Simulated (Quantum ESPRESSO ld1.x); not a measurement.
Input (ld1.x (Quantum ESPRESSO 7.5)):

```
 &input
    zed=101.0,
    iswitch=1,
    rel=2,
    dft='RXC-VWN',
    config='[Kr] 4d10 4f14 5s2 5p3',
    rel_dist='energy',
    lsmall=.true.,
    prefix='ld1',
    max_out_wfc=37,
    file_charge='ld1.rho',
 /
```

Command: `OMP_NUM_THREADS=1 ld1.x < ld1.in > ld1.out`

Output:

```
     Program LD1 v.7.5 starts

     --------------------------- All-electron run ----------------------------

     dirac relativistic calculation

     atomic number is101.00
     dft =RXC-VWN   lsd =0 sic =0 latt =0  beta=0.20 tr2=1.0E-14
     Exchange-correlation= RXC-VWN
                           (   3   2   0   0   0   0   0)
     mesh =2153 r(mesh) =  99.57185 a.u. xmin = -8.00 dx = 0.00800
     1 Ry =  13.60569312 eV, c = 137.03599908

     n l j   nl                  e(Ry)          e(Ha)          e(eV)
     Spin orbit split results
     1 0 0.5 1S 1( 2.00)    -10745.9411     -5372.9706   -146205.9769
     2 0 0.5 2S 1( 2.00)     -2153.3842     -1076.6921    -29298.2843
     2 1 0.5 2P 1( 2.00)     -2084.2049     -1042.1024    -28357.0519
     2 1 1.5 2P 1( 4.00)     -1638.4450      -819.2225    -22292.1794
     3 0 0.5 3S 1( 2.00)      -622.1601      -311.0801     -8464.9197
     3 1 0.5 3P 1( 2.00)      -591.1768      -295.5884     -8043.3702
     3 1 1.5 3P 1( 4.00)      -485.3962      -242.6981     -6604.1515
     4 0 0.5 4S 1( 2.00)      -226.0618      -113.0309     -3075.7270
     4 1 0.5 4P 1( 2.00)      -211.7647      -105.8824     -2881.2060
     4 1 1.5 4P 1( 4.00)      -182.1958       -91.0979     -2478.9003
     3 2 1.5 3D 1( 4.00)      -439.1087      -219.5543     -5974.3778
     3 2 2.5 3D 1( 6.00)      -418.7922      -209.3961     -5697.9579
     4 2 1.5 4D 1( 4.00)      -160.2980       -80.1490     -2180.9656
     4 2 2.5 4D 1( 6.00)      -154.9681       -77.4840     -2108.4480
     4 3 2.5 4F 1( 6.00)      -126.1178       -63.0589     -1715.9206
     4 3 3.5 4F 1( 8.00)      -124.5780       -62.2890     -1694.9701
     5 0 0.5 5S 1( 2.00)      -108.8575       -54.4287     -1481.0811
     5 1 0.5 5P 1( 2.00)      -102.5226       -51.2613     -1394.8907
     5 1 1.5 5P 1( 1.00)       -92.7293       -46.3647     -1261.6466
     Averaged results
     1 0     1S 1( 2.00)    -10745.9411     -5372.9706   -146205.9769
     2 0     2S 1( 2.00)     -2153.3842     -1076.6921    -29298.2843
     2 1     2P 1( 6.00)     -1787.0316      -893.5158    -24313.8036
     3 0     3S 1( 2.00)      -622.1601      -311.0801     -8464.9197
     3 1     3P 1( 6.00)      -520.6564      -260.3282     -7083.8911
     4 0     4S 1( 2.00)      -226.0618      -113.0309     -3075.7270
     4 1     4P 1( 6.00)      -192.0521       -96.0261     -2613.0022
     3 2     3D 1(10.00)      -426.9188      -213.4594     -5808.5259
     4 2     4D 1(10.00)      -157.1000       -78.5500     -2137.4550
     4 3     4F 1(14.00)      -125.2379       -62.6190     -1703.9489
     5 0     5S 1( 2.00)      -108.8575       -54.4287     -1481.0811
     5 1     5P 1( 3.00)       -95.9937       -47.9969     -1306.0613

     final scf error:  4.8E-15 reached in  31 iterations

     Etot =  -70253.620387 Ry,  -35126.810193 Ha, -955849.199759 eV

     Ekin =   91697.957028 Ry,   45848.978514 Ha, 1247614.263323 eV
     Encl = -180981.365588 Ry,  -90490.682794 Ha,-2462376.921177 eV
     Eh   =   19846.409716 Ry,    9923.204858 Ha,  270024.160192 eV
     Exc  =    -816.621542 Ry,    -408.310771 Ha,  -11110.702098 eV

     normalization and overlap integrals

     s(1S/1S) =  1.000000  <r> =   0.0118  <r2> =    0.0002  r(max) =   0.0068
     s(1S/2S) = -0.000000
     s(1S/3S) = -0.000000
     s(1S/4S) = -0.000000
     s(1S/5S) = -0.000000
     s(2S/2S) =  1.000000  <r> =   0.0488  <r2> =    0.0029  r(max) =   0.0418
     s(2S/3S) = -0.000000
     s(2S/4S) = -0.000000
     s(2S/5S) =  0.000000
     s(2P/2P) =  1.000000  <r> =   0.0390  <r2> =    0.0020  r(max) =   0.0299
     s(2P/3P) =  0.000000
     s(2P/4P) =  0.000000
     s(2P/5P) =  0.000000
     s(2P/2P) =  1.000000  <r> =   0.0505  <r2> =    0.0031  r(max) =   0.0392
     s(2P/3P) =  0.000000
     s(2P/4P) =  0.000000
     s(2P/5P) =  0.000000
     s(3S/3S) =  1.000000  <r> =   0.1275  <r2> =    0.0188  r(max) =   0.1192
     s(3S/4S) =  0.000000
     s(3S/5S) =  0.000000
     s(3P/3P) =  1.000000  <r> =   0.1191  <r2> =    0.0167  r(max) =   0.1100
     s(3P/4P) =  0.000000
     s(3P/5P) =  0.000000
     s(3P/3P) =  1.000000  <r> =   0.1395  <r2> =    0.0227  r(max) =   0.1291
     s(3P/4P) =  0.000000
     s(3P/5P) =  0.000000
     s(4S/4S) =  1.000000  <r> =   0.2728  <r2> =    0.0842  r(max) =   0.2631
     s(4S/5S) =  0.000000
     s(4P/4P) =  1.000000  <r> =   0.2694  <r2> =    0.0828  r(max) =   0.2569
     s(4P/5P) =  0.000000
     s(4P/4P) =  1.000000  <r> =   0.3069  <r2> =    0.1069  r(max) =   0.2943
     s(4P/5P) =  0.000000
     s(3D/3D) =  1.000000  <r> =   0.1195  <r2> =    0.0168  r(max) =   0.0992
     s(3D/4D) =  0.000000
     s(3D/3D) =  1.000000  <r> =   0.1253  <r2> =    0.0183  r(max) =   0.1040
     s(3D/4D) =  0.000000
     s(4D/4D) =  1.000000  <r> =   0.2985  <r2> =    0.1025  r(max) =   0.2805
     s(4D/4D) =  1.000000  <r> =   0.3089  <r2> =    0.1095  r(max) =   0.2896
     s(4F/4F) =  1.000000  <r> =   0.2876  <r2> =    0.0953  r(max) =   0.2390
     s(4F/4F) =  1.000000  <r> =   0.2923  <r2> =    0.0983  r(max) =   0.2429
     s(5S/5S) =  1.000000  <r> =   0.5188  <r2> =    0.3002  r(max) =   0.5152
     s(5P/5P) =  1.000000  <r> =   0.5263  <r2> =    0.3101  r(max) =   0.5194
     s(5P/5P) =  1.000000  <r> =   0.5806  <r2> =    0.3769  r(max) =   0.5809

     ------------------------ End of All-electron run ------------------------
```

Run on one thread of a shared host, so times are rough (Intel(R) Xeon(R) Processor @ 2.60GHz): 0.76 s of CPU time, 0.79 s wall, 31 iterations on 2153 mesh points.
